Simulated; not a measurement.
Reaction (formal exchange of groups at a Zn–C bond): `B[CH](C)[ZnH]` + `CCC(C)=O` → `CC[C](=O)[ZnH]` + `BC(C)C`

Program: an electronic-structure code. Geometries: PBE0-D4/def2-TZVP. ΔE: electronic, gas phase. CCSD(T)/CBS is the MP2 limit (def2-TZVPP, def2-QZVPP) plus CCSD(T) − MP2 in def2-TZVPP, frozen cores. Functionals use def2-TZVPP. Scalar relativity is left out up to krypton. Each species was taken in one conformer, which may not be the lowest.

```json
{"level": "PBE0-D4", "ΔE (kJ/mol)": "94.0"}
{"level": "ωB97M-V", "ΔE (kJ/mol)": "89.4"}
{"level": "MP2/def2-TZVPP", "ΔE (kJ/mol)": "96.6"}
{"level": "HF/CBS(def2)", "ΔE (kJ/mol)": "75.9"}
```

What does CCSD(T)/CBS give? (Estimate.)

The calculation gave: +90.1 kJ/mol. The listed levels differ from it by 3.9, -0.7, 6.5, -14.2 kJ/mol.

Largest T1 diagnostic among the species: 0.016.

From PBE to PBE0 (25 % exact exchange), in def2-TZVPP and without D4, ΔE moves by +3.5 kJ/mol. In def2-TZVPP, CCSD(T) changes the Hartree–Fock value by +15.7 kJ/mol (the triples alone add +2.8 kJ/mol) and MP2 by +20.6 kJ/mol.

Wall-clock times of runs on species here: CCSD(T)/def2-TZVPP single point (2 runs), 2 to 6.8 min each. They ran on 2 to 4 threads of Intel Xeon at 2.8 GHz (where recorded). Some shared hosts; development build.
